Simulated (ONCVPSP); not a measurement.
## Configuration tests for La (Z = 57) (ONCV)

* Element: lanthanum
* Generator: ONCVPSP 4.0.1
* Type: optimised norm-conserving Vanderbilt (ONCV)
* Functional: PBEsol
* Relativity: scalar-relativistic
* Frozen core: [Kr] 4d10
* Valence charge: 11
* Reference configuration: 5s2 5p6 5d1 6s1 (charge +1)
* Partial waves: 5s+6s: rc 2.90 bohr, ncon 5, nbas 10, qcut 4.7 1/bohr, 2 projectors; 5p: rc 1.90 bohr, ncon 5, nbas 8, qcut 4 1/bohr, 2 projectors, debl 3.7 Ha; 5d: rc 3.80 bohr, ncon 5, nbas 10, qcut 3.3 1/bohr, 2 projectors, debl 0.4 Ha; f scattering state at 0.05 Ha: rc 3.95 bohr, ncon 5, nbas 8, qcut 3.1 1/bohr, 1 projector
* Local potential: polynomial inside 1.60 bohr (lpopt 5, dvloc0 0 Ha)
* Core correction: none

In the f channel the program set the typed energies aside and used -0.376 Ha.

Energies are relative to the spin-unpolarised reference configuration 5s2 5p6 5d1 6s1; without spin polarisation the order of configurations can differ from experiment.

```csv
valence configuration,charge,ΔE all-electron (eV),error AE − PS (meV)
5s2 5p6 5d1 6s2,0,-6.000,+0.3
5s2 5p6 5d1 6s0,+2,10.848,-4.5
5s2 5p6 5d0 6s0,+3,29.756,+44
5s2 5p5 5d1 6s2,+1,20.983,-11
```

Levels in the configuration 5s2 5p6 5d1 6s2:

```csv
level,all-electron (eV),pseudo (eV)
5s,-38.948,-38.925
5p,-22.399,-22.392
5d,-3.103,-3.104
6s,-3.705,-3.704
```

Note: no bound ghost flagged; GHOST(+) flagged for s at 23.6 eV, p at 197.2 eV.

Time and hardware: the ONCVPSP run behind this took 4.7 s of wall time on one thread (processor not recorded).
